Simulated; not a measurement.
BrCl, charge +1, doublet, geometry from GFN2-xTB (a state made from the parent by changing its charge; the spin is typed, not shown lowest).

Here is a job for the program.
Input:
```yaml
crystal:
  periodic: [false, false, false]
  atoms:
    - {symbol: Cl, position_ang: [-0.00000000, -0.00000000, -1.39352932]}
    - {symbol: Br, position_ang: [0.00000000, 0.00000000, 0.67685710]}
basis:
  gaussian:
    orbitals: aug-cc-pVDZ
hamiltonian:
  xc: r2scan
total_charge: 1
magnetization: {spin_polarized: true, initial_magnetization: 1}
```

Task: What number of basis functions does R2SCAN/aug-cc-pVDZ run with an electronic-structure code give?

Result: 63

Task: Give the total energy at the level R2SCAN/aug-cc-pVDZ.

Result: -3033.8606 Eh

Task: Predict the <S^2> from R2SCAN/aug-cc-pVDZ.

Result: 0.753
